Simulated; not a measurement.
Input:

Input:
```yaml
crystal:
  periodic: [false, false, false]
  atoms:
    - {symbol: Na, position_ang: [-0.00000000, -0.00000000, -1.12369133]}
    - {symbol: F, position_ang: [0.00000000, 0.00000000, 1.37340051]}
basis:
  gaussian:
    orbitals: def2-TZVPD
hamiltonian:
  xc: {name: wB97M-V}
total_charge: 1
magnetization: {spin_polarized: true, initial_magnetization: 1}
output: {forces: true}
```

Q: Predict the final energy.

A: -261.82132 Eh (wB97M-V/def2-TZVPD). The basis has 75 functions.
